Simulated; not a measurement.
Gas-phase electronic energies from the program, PBE0-D4/def2-TZVP geometries. CCSD(T)/CBS adds triple-zeta CCSD(T) − MP2 to the extrapolated MP2 energy (def2 sets, frozen cores). This one scheme is used for every species. Functionals use def2-TZVPP. B3LYP here is the variant with VWN-RPA as its local correlation; programs differ in this. HSE06 is defined as in plane-wave codes. def2 core potentials past Kr. For Sn outer-core shells are correlated without core-valence functions, which leaves a few kJ/mol of doubt a bond. Each species was taken in one conformer, which may not be the lowest.

`N[CH]([SiH3])[SnH3]` + H₂O → `[OH][SnH3]` + `NC[SiH3]`  (formal hydrolysis of the Sn–C bond)

```csv
level,ΔE (kJ/mol),difference from CCSD(T)/CBS
LDA (SPW92),-26.1,4.3
PBE-D4,-30.9,-0.5
revPBE-D4,-30.4,0.0
BLYP-D4,-38.5,-8.1
r2SCAN-D4,-39.1,-8.7
B97M-V,-46.9,-16.5
PBE0-D4,-31.0,-0.6
B3LYP-D4,-38.6,-8.2
r2SCANh-D4,-38.1,-7.7
r2SCAN0-D4,-36.8,-6.4
HSE06-D4,-30.8,-0.4
CAM-B3LYP-D4,-44.5,-14.1
ωB97X-V,-42.2,-11.8
ωB97M-V,-37.2,-6.8
B2PLYP,-44.7,-14.3
PBE-QIDH,-33.9,-3.5
PBE,-38.6,-8.2
revPBE,-42.9,-12.5
BLYP,-53.3,-22.9
r2SCAN,-41.2,-10.8
PBE0,-38.1,-7.7
B3LYP,-51.1,-20.7
r2SCANh,-40.4,-10.0
r2SCAN0,-39.4,-9.0
HSE06,-37.7,-7.3
BHLYP,-53.1,-22.7
CAM-B3LYP,-52.2,-21.8
LC-ωPBE,-44.5,-14.1
RPA@PBE/def2-TZVPP,-33.2,-2.8
MP2/def2-SVP,-36.2,-5.8
CCSD/def2-SVP,-38.1,-7.7
HF/def2-TZVPP,-62.4,-32.0
SCS-MP2/def2-TZVPP,-36.4,-6.0
CCSD/def2-TZVPP,-34.7,-4.3
CCSD(T)/def2-TZVPP,-30.9,-0.5
MP2/def2-QZVPP,-27.2,3.2
SCS-MP2/def2-QZVPP,-36.7,-6.3
HF/CBS(def2),-64.0,-33.6
MP2/CBS(def2),-26.5,3.9
CCSD/CBS(def2),-34.2,-3.8
CCSD(T)/CBS,-30.4,0
```

Largest T1 diagnostic among the species: 0.014.

In def2-TZVPP, CCSD(T) changes the Hartree–Fock value by +31.5 kJ/mol (the triples alone add +3.8 kJ/mol) and MP2 changes it by +35.4 kJ/mol. Leaving LDA and LC-ωPBE aside and taking each functional with its dispersion term where it has one, the values spread over 16.5 kJ/mol, from B97M-V to revPBE-D4. LDA lies +12.5 kJ/mol from PBE without D4.

CCSD(T)/CBS has its own doubt, a few kJ/mol and more with outer-core shells, so smaller differences from it don't rank the levels.

Wall times of runs on species here (3 to 13 atoms): CCSD(T)/def2-SVP single point (4 runs), 0.15 to 11 s each; PBE-D4/def2-TZVPP single point (4 runs), 0.25 to 2.8 s each; B3LYP-D4/def2-TZVPP single point (4 runs), 0.25 to 6 s each; wB97X-V/def2-TZVPP single point (4 runs), 0.5 to 11 s each; PBE0-D4/def2-TZVP relaxation (4 runs), 0.8 to 43 s each; CCSD(T)/def2-QZVPP single point (2 runs), 1.4 s to 1.9 min each. They ran on 2 to 4 threads of Arm Neoverse V1 or Arm Neoverse V2 (where recorded). Some hosts were shared with other jobs. The program was a development build.
